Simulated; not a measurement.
Saddle point of CH₄BClF₂, closed shell (BClF₂ ([F][B]([F])[Cl]) + CH₄ → CH₃BF₂ ([CH3][B]([F])[F]) + HCl; bonds formed: B1–C6, Cl2–H5; bonds broken: B1–Cl2, H5–C6), PBE0-D4/def2-TZVP structure:

```json
{"atom": "B1", "x (Å)": "-0.6945", "y (Å)": "-0.1506", "z (Å)": "-0.4935"}
{"atom": "Cl2", "x (Å)": "-0.2028", "y (Å)": "-2.2086", "z (Å)": "-0.1848"}
{"atom": "F3", "x (Å)": "-0.5472", "y (Å)": "0.0791", "z (Å)": "-1.7949"}
{"atom": "F4", "x (Å)": "-1.8760", "y (Å)": "0.0447", "z (Å)": "0.0843"}
{"atom": "H5", "x (Å)": "0.3826", "y (Å)": "-0.8194", "z (Å)": "0.2533"}
{"atom": "C6", "x (Å)": "0.5844", "y (Å)": "0.5497", "z (Å)": "0.4239"}
{"atom": "H7", "x (Å)": "1.6016", "y (Å)": "0.4942", "z (Å)": "0.0369"}
{"atom": "H8", "x (Å)": "0.1956", "y (Å)": "1.5409", "z (Å)": "0.1643"}
{"atom": "H9", "x (Å)": "0.5565", "y (Å)": "0.4699", "z (Å)": "1.5106"}
```

Energies are electronic, without zero-point energy. Barriers and step energies count from the start structure reached by relaxing down the imaginary mode; all methods use the PBE0-D4 structures, on which another method's saddle can fall below an end. Program: an electronic-structure code. Basis: def2-TZVPP, with def2-QZVPP for the basis limit. Cores are frozen in the correlated methods. B3LYP uses VWN-RPA correlation. Extrapolation: Hartree–Fock as exp(−7.88 √X), correlation as X^−2.97.

```tsv
method	barrier (kJ/mol)	step energy (kJ/mol)
SPW92	?	55.8
PBE-D4	174.1	61.8
BLYP-D4	202.2	62.1
r2SCAN-D4	186.2	64.3
B97M-V	209.2	65.1
PBE0-D4	189.6	60.7
B3LYP-D4	212.2	61.1
r2SCAN0-D4	?	62.7
BHLYP-D4	?	60.4
CAM-B3LYP-D4	215.3	58.4
wB97X-V	211.8	59.6
wB97M-V	208.2	59.6
B2PLYP	218.7	62.7
PBE-QIDH	204.1	62.0
RPA on PBE	219.5	59.5
HF	293.0	63.2
MP2	210.0	63.9
CCSD	230.7	58.9
CCSD(T)	218.2	60.1
```

Problem. Fill in the withheld barriers. (To be estimated.)

Solution. By the calculation: SPW92 131.9; BHLYP-D4 232.5; r2SCAN0-D4 196.9 kJ/mol. Each is the energy of the saddle less that of the start structure, by the same method.

For comparison, the barrier by CCSD(T) at an estimated basis limit (MP2 extrapolated from triple and quadruple zeta, plus CCSD(T) − MP2 in triple zeta) is 214.1 kJ/mol.

The T1 diagnostic stays at or below 0.012. The start structure is not quite a true minimum (one mode of 55i cm⁻¹).

Labels in which every atom is bracketed show which atoms are joined, not bond orders.

For scale, one of the runs: CCSD(T)/def2-TZVPP, 222 basis functions, launched by `dft run in.yaml --threads 4 --pin off --events-out ev --progress --plain --max-ram 9574MiB`. Time: 2.2 min of wall clock on 4 CPU threads of an Intel Xeon; the host was shared. Peak host memory: 3.7 GiB.
